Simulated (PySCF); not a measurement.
## Dipole moment and polarisability of InMe2(hfac)

Compound: InMe2(hfac), C₇H₇F₆InO₂.
Geometry (PBE0-D3(BJ)/def2-SVP, Å), atoms numbered from 1 in this order:
```
atom  x, y, z in Å
In1    1.322    0.139    1.352
C2     0.270    0.193    3.213
H3    -0.461    1.013    3.182
H4     0.947    0.342    4.064
H5    -0.267   -0.758    3.342
C6     3.229    0.157    0.385
H7     3.315   -0.747   -0.236
H8     4.055    0.177    1.109
H9     3.296    1.042   -0.264
O10    0.081    1.467    0.060
C11   -0.773    1.157   -0.802
C12   -1.393    2.372   -1.511
F13   -0.511    2.875   -2.374
F14   -1.702    3.313   -0.631
F15   -2.496    2.058   -2.189
C16   -1.186   -0.118   -1.207
C17   -0.656   -1.297   -0.671
C18   -1.235   -2.633   -1.167
F19   -0.269   -3.524   -1.343
F20   -1.900   -2.504   -2.314
F21   -2.082   -3.109   -0.255
O22    0.226   -1.429    0.208
H23   -1.952   -0.194   -1.975
```

Level: PBE0/def2-SVPD (PySCF), static field, nuclei fixed, core orbitals frozen in the response. The polarisability tensor in these axes (au):

```
x   129.14   0.36   6.39
y     0.36 135.99  -0.51
z     6.39  -0.51 128.70
```

Q: Give the principal values, the mean and the anisotropy Δα = √{½[(α1 − α2)² + (α2 − α3)² + (α1 − α3)²]}.

A: Principal values 122.50, 135.31 and 136.03 au; mean 131.28 au = 19.45 Å³ = 21.64 × 10⁻⁴⁰ C²·m²/J; Δα = 13.19 au (10 % of the mean).

Q: What is the dipole moment, and where does it point?

A: (1.71, 0.17, 1.76) D, 2.46 D in size, pointing from the negative to the positive side. Measured along this direction, the outermost atoms are F15 and F20 at the negative end and H8 and H4 at the positive end.

Q: What molar refraction does this α imply?

A: Lorentz–Lorenz: R = (4π/3)N_A α = 2.5225 cm³/(mol·Å³) × 19.45 Å³ = 49.1 cm³/mol, in the limit of long wavelengths.

Q: What depolarisation ratio follows for Rayleigh scattering of linearly polarised light, taking the static tensor?

A: ρ = 3Δα²/(45ᾱ² + 4Δα²) = 521.8/(775534 + 695.7) = 0.000672.

Q: In TDDFT the mean static polarisability is Σ f/ω² over all singlet excitations (ω in hartree). How much of it do the 10 lowest give? Their energies (eV) and oscillator strengths: 4.08, 0.0467; 4.17, 0.0007; 4.89, 0.0262; 4.90, 0.1456; 6.23, 0.0162; 6.25, 0.0876; 6.38, 0.0001; 6.82, 0.1712; 6.98, 0.0002; 7.05, 0.0087.

A: They add up to 12.24 au, 9.3 % of the 131.28 au; the largest single term is 4.49 au, from the state at 4.90 eV. Terms in order: 2.08, 0.03, 0.81, 4.49, 0.31, 1.66, 0.00, 2.72, 0.00, 0.13 au. Higher excitations give the rest. The strengths listed sum to 0.503.

Q: Orientational against electronic polarisability at 500 K (dilute gas, rigid molecules)?

A: In Gaussian units μ²/3kT = 29.12 Å³ against 19.45 Å³, a ratio of 1.50; the Debye molar polarisation (4π/3)N_A(α + μ²/3kT) is 122.5 cm³/mol, leaving out the vibrational part.

Q: Directions of the eigenvectors, and the extent of the frame along each?

A: Largest value along (-0.06, 0.99, -0.12), where the nuclei span 6.78 Å; middle along (0.72, 0.12, 0.69), 6.95 Å; least along (-0.69, 0.05, 0.72), 5.16 Å. The strongest response doesn't lie along the longest of the three spans.

Geometry: PBE0-D3(BJ)/def2-SVP, one conformer, isolated molecule. Atoms past krypton carry effective core potentials; spin–orbit coupling is left out.

Timing: the TDDFT PBE0/def2-SVPD run behind this (23 atoms in its input) needed 1.8 min of wall time on 2 threads of AMD EPYC 9R45, with a peak memory of 3.2 GiB. The host was shared, so the time is rough.
